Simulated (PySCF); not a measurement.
# How methods differ on the ionisation energy of At⁶⁸⁺

At⁶⁸⁺ [Ne] 3s2 3p5 (2P) → At⁶⁹⁺ [Ne] 3s2 3p4 (3P), as a difference of total energies. Computed with PySCF 2.14 in an uncontracted even-tempered set (17 s from 21 bohr⁻², ratio 2.5; 13 p from 27 bohr⁻², ratio 2.5; 4 d from 110 bohr⁻², ratio 2.7; 4 f from 160 bohr⁻², ratio 2.7), with scalar relativity by spin-free X2C-1e. Correlated levels: outer shells: 1s2 frozen; virtual orbitals above 40 to 60 times the deepest correlated orbital energy dropped. The calculations carry no spin-orbit coupling.

| method | ionisation energy (eV) |
| --- | --- |
| UHF | 8384.3 |
| MP2 (outer shells) | 8385.6 |
| SCS-MP2 (outer shells) | 8385.5 |
| CCSD (outer shells) | 8385.6 |
| CCSD(T) (outer shells) | 8385.6 |

Spin-orbit coupling is strong in these open shells (close to jj coupling). The scalar numbers leave it out and a first-order estimate fails, so it can dominate the gap to the real levels.

Breit and QED terms and the two-electron picture change are absent.

For comparison: 8180 ± 50 eV (theoretical estimate listed by NIST; NIST Atomic Spectra Database, ionization energies).
